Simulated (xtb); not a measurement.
Someone meant to run GFN2-xTB with ALPB(water) (xtb) on CH2I, doublet, at a GFN2-xTB geometry.

xtb was given this input:
```
$ xtb mol.xyz --gfn 2 --uhf 1 --alpb water --json

# file mol.xyz
4

C     -1.76238477    -0.01833772     0.07881161
I      0.28516808     0.00308136    -0.00770438
H     -2.28046389     0.90745591    -0.05339585
H     -2.25913562    -0.96074191    -0.01114158

# file .CHRG
1
```

The log (banner, timings and long lists left out):

```
   ID    Z sym.   atoms
    1    6 C      1
    2   53 I      2
    3    1 H      3, 4

           -------------------------------------------------
          |                Calculation Setup                |
           -------------------------------------------------

           -------------------------------------------------
          |                 G F N 2 - x T B                 |
           -------------------------------------------------

      * Solvation model:               ALPB
        Solvent                        water
        Parameter file                 internal GFN2-xTB/ALPB
        Dielectric constant                8.0200E+01
        Reference state                gsolv [1 M gas/solution]
        Free energy shift                  1.0808E-03 Eh       6.7819E-01 kcal/mol
        Temperature                        2.9815E+02 K
        Density                            1.0000E+00 kg/L
        Solvent mass                       1.8000E+01 g/mol
        Interaction kernel             P16
        Born radius scaling (c1)           1.4744E+00
        Born radii integrator          GBOBC
        Born offset                        0.0000E+00 a0       0.0000E+00 AA
        H-bond correction              true
        Ion screening                  false
        Surface tension                    1.0000E-05 Eh       1.5569E+01 dyn/cm
        Grid points                               230 per atom

          ...................................................
          :                      SETUP                      :
          :.................................................:
          :  # basis functions                  16          :
          :  # atomic orbitals                  15          :
          :  # shells                            7          :
          :  # electrons                        12          :
          :  max. iterations                   250          :
          :  Hamiltonian                  GFN2-xTB          :
          :  restarted?                      false          :
          :  GBSA solvation                   true          :
          :  PC potential                    false          :
          :  electronic temp.          300.0000000     K    :
          :  accuracy                    1.0000000          :
          :  -> integral cutoff          0.2500000E+02      :
          :  -> integral neglect         0.1000000E-07      :
          :  -> SCF convergence          0.1000000E-05 Eh   :
[...]
         :: total energy              -6.472015620982 Eh    ::
[...]
        12                         -0.0801868              -2.1820
        13                          0.0884271               2.4062
        14                          0.2151372               5.8542
        15                          0.3464654               9.4278
      -------------------------------------------------------------
                  HL-Gap            0.0436908 Eh            1.1889 eV
             Fermi-level           -0.4993637 Eh          -13.5884 eV

     #   Z          covCN         q      C6AA      α(0)
     1   6 C        2.815     0.024    27.460     8.586
     2  53 I        0.970     0.406   343.617    32.000
     3   1 H        0.931     0.285     0.753     1.357
     4   1 H        0.931     0.285     0.753     1.357

 Mol. C6AA /au·bohr⁶  :        650.126085
 Mol. C8AA /au·bohr⁸  :      44853.636150
 Mol. α(0) /au        :         43.299658

Wiberg/Mayer (AO) data.
largest (>0.10) Wiberg bond orders for each atom

 ---------------------------------------------------------------------------
     #   Z sym  total        # sym  WBO       # sym  WBO       # sym  WBO
 ---------------------------------------------------------------------------
     1   6 C    3.672 --     2 I    1.886     4 H    0.893     3 H    0.893
     2  53 I    1.933 --     1 C    1.886
     3   1 H    0.919 --     1 C    0.893
     4   1 H    0.919 --     1 C    0.893
 ---------------------------------------------------------------------------

Topologies differ in total number of bonds
Writing topology from bond orders to xtbtopo.mol

molecular dipole:
                 x           y           z       tot (Debye)
 q only:       -2.308      -0.027      -0.037
   full:       -1.710      -0.020      -0.009       4.347
molecular quadrupole (traceless):
                xx          xy          yy          xz          yz          zz
 q only:        9.989       0.160      -3.663       0.202      -0.058      -6.326
  q+dip:       10.033       0.153      -2.994       0.207      -0.089      -7.040
   full:        9.788       0.168      -4.696       0.126      -0.007      -5.092

           -------------------------------------------------
          | TOTAL ENERGY               -6.472015620982 Eh   |
          | GRADIENT NORM               0.059127567726 Eh/α |
          | HOMO-LUMO GAP               1.188886603444 eV   |
           -------------------------------------------------

normal termination of xtb
```

### Question
Why isn't this the intended calculation, and what should change?

### Answer
A .CHRG file left from another job sets the charge, as no --chrg was typed. The run ends without an error, but with the wrong result: -6.47202 Eh against -6.88111 Eh for the correct input (256.7 kcal/mol). Signs: gap 1.19 eV in place of 3.67 eV; gradient norm 0.059 Eh/bohr in place of 0.003 Eh/bohr. Mend: delete the file or type --chrg.
```diff
-$ xtb mol.xyz --gfn 2 --uhf 1 --alpb water --json
+$ xtb mol.xyz --gfn 2 --chrg 0 --uhf 1 --alpb water --json
-# file .CHRG
-1
-
```
